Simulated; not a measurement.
A nudged elastic band was laid between two geometries of CH₇NSSi (11 atoms, charge 0, multiplicity 1).

All numbers below come from RKS PBE-D4/def2-SVP.

```
movable images  : 7
climbing image  : yes
spring          : 5.0 eV/Å²
optimiser       : quadratic models (default)
start path      : through a guess of the saddle point
force threshold : 0.05 eV/Å
iteration limit : 60
end points      : relaxed
```

First end point:

```xyz
11
Properties=species:S:1:pos:R:3
Si -0.191 0.316 -0.250
N 1.320 0.968 0.326
S -0.108 -0.914 -2.056
H 0.361 0.085 -2.853
H -1.051 1.521 -0.514
C -0.917 -0.841 1.041
H 2.086 0.315 0.520
H 1.691 1.797 -0.148
H -1.052 -0.303 2.000
H -0.241 -1.702 1.220
H -1.898 -1.240 0.715
```

Last end point:

```xyz
11
Properties=species:S:1:pos:R:3
Si -0.617 -0.068 -0.674
N 1.221 0.769 -0.423
S -0.353 -1.247 -2.269
H 1.489 1.093 -1.366
H -1.342 1.263 -0.749
C -0.851 -0.728 1.085
H 1.884 0.013 -0.184
H 1.339 1.545 0.250
H -0.705 0.050 1.864
H -0.175 -1.585 1.283
H -1.890 -1.105 1.183
```

(1) Which bonds break or form, and what moves?

(2) Give the energies along the band, and the barrier.

(3) What is the geometry of the highest image?

(4) What are the harmonic wavenumbers there?

The band took 9 iterations and roughly 4 core-minutes.

Results:

(1) Bonds broken: S3–H4. Bonds formed: N2–H4.

(2) The run converged. The highest image is number 4 of 0 to 8, 0.86 eV above the first end and 0.46 eV above the last; the last end lies 0.41 eV above the first. A vibrational analysis at the climbing image gives one clearly imaginary mode, 1147i cm⁻¹: a first-order saddle point. The orbitals stay closed-shell, which can raise the energy where a bond breaks towards radicals; this wasn't checked here.

```json
{"image": "0", "path coordinate (Å)": "0.00", "energy (eV)": "0.00", "S3–H4 (Å)": "1.36", "N2–H4 (Å)": "3.44"}
{"image": "1", "path coordinate (Å)": "0.60", "energy (eV)": "0.03", "S3–H4 (Å)": "1.36", "N2–H4 (Å)": "3.11"}
{"image": "2", "path coordinate (Å)": "1.20", "energy (eV)": "0.08", "S3–H4 (Å)": "1.36", "N2–H4 (Å)": "2.85"}
{"image": "3", "path coordinate (Å)": "1.79", "energy (eV)": "0.34", "S3–H4 (Å)": "1.39", "N2–H4 (Å)": "2.07"}
{"image": "4", "path coordinate (Å)": "2.39", "energy (eV)": "0.86", "S3–H4 (Å)": "1.70", "N2–H4 (Å)": "1.35"}
{"image": "5", "path coordinate (Å)": "2.95", "energy (eV)": "0.47", "S3–H4 (Å)": "2.40", "N2–H4 (Å)": "1.05"}
{"image": "6", "path coordinate (Å)": "3.50", "energy (eV)": "0.42", "S3–H4 (Å)": "2.81", "N2–H4 (Å)": "1.04"}
{"image": "7", "path coordinate (Å)": "4.05", "energy (eV)": "0.41", "S3–H4 (Å)": "2.93", "N2–H4 (Å)": "1.03"}
{"image": "8", "path coordinate (Å)": "4.61", "energy (eV)": "0.41", "S3–H4 (Å)": "3.11", "N2–H4 (Å)": "1.03"}
```

(3) 
```xyz
11
Properties=species:S:1:pos:R:3
Si -0.514 0.257 -0.445
N 1.307 0.725 -0.357
S -0.184 -0.588 -2.323
H 1.160 0.079 -1.532
H -1.282 1.550 -0.330
C -0.909 -0.834 1.037
H 1.891 0.291 0.372
H 1.546 1.724 -0.430
H -0.826 -0.276 1.993
H -0.239 -1.716 1.063
H -1.949 -1.212 0.953
```

(4) 1147i, 158, 169, 186, 249, 401, 559, 608, 632, 681, 704, 751, 826, 841, 893, 1143, 1212, 1372, 1382, 1433, 1545, 2129, 2970, 3071, 3079, 3391, 3500 cm⁻¹.

Run time: 120 s on 2 threads of Arm Neoverse V1, with other jobs on the host, peak memory 0.13 GiB.
